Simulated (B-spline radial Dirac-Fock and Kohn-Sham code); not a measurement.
# Binding energies of Te⁶⁺

System: tellurium as Te⁶⁺, [Kr] 4d10, inside a Watson sphere of charge -6 and radius 2.7 Å (a model of the Madelung potential; inside it an electron's potential energy is raised by 32.0 eV); nuclear rms radius 4.7423 fm (A = 130).

The run's input, task.json:

```json
{"items": [{
  "Z": 52,
  "q": 6,
  "cfg": [[1, 0, 2], [2, 0, 2], [2, 1, 6], [3, 0, 2], [3, 1, 6], [3, 2, 10], [4, 0, 2], [4, 1, 6], [4, 2, 10]],
  "A": 130,
  "rrms": 4.7423,
  "watson": [-6, 2.7],
  "do": ["binding"]
}]}
```

Run with: `python xray_run.py task.json out`

Model: multi-electron Dirac-Fock with separately optimised hole states, Breit and Lamb-shift corrections added in first order. Program: a radial atomic solver. Correlation and solid-state effects are left out. Energies are counted from the vacuum level.

All terms are in eV, carry their sign (relaxation lowers the binding energy) and add up to the binding energy; ⟨r⟩ is the mean radius of the orbital in the initial state.

```
subshell  −ε (Koopmans)  relaxation   Breit     QED  binding energy  ⟨r⟩ (bohr)
       K        32041.5      -63.30  -72.27  -36.80         31869.2       0.028
      L1         5045.1      -32.50   -6.81   -4.61          5001.2       0.119
      L2         4716.0      -36.01  -11.50    0.33          4668.8       0.101
      L3         4440.4      -34.73   -7.55   -0.18          4397.9       0.106
      M1         1078.8      -12.40   -0.99   -0.95          1064.5       0.320
      M2          942.4      -12.90   -1.78    0.06           927.8       0.311
      M3          889.6      -12.38   -1.03   -0.04           876.2       0.322
      M4          652.0      -13.91   -0.56    0.09           637.6       0.294
      M5          641.1      -13.69   -0.25    0.05           627.2       0.297
      N1          233.7       -2.66   -0.17   -0.19           230.6       0.766
      N2          184.7       -2.44   -0.29    0.01           182.0       0.801
      N3          174.6       -2.25   -0.15   -0.01           172.2       0.827
      N4          94.04       -1.77   -0.04    0.01           92.24       0.937
      N5          92.43       -1.71    0.01    0.01               ?       0.948
```

Q: Which binding energy belongs in the row of N5?

A: 90.74 eV, the sum of the terms in that row (to rounding).

For the deepest level, K (1s), the Breit terms make up -0.227 % of the binding energy, QED -0.115 % and orbital relaxation -0.199 %.

Spin-orbit splittings: 2p 270.9 eV, 3p 51.64 eV, 3d 10.40 eV, 4p 9.86 eV, 4d 1.50 eV.

Values without a named source are computed, but for edge energies of neutral atoms, which are taken from tables.
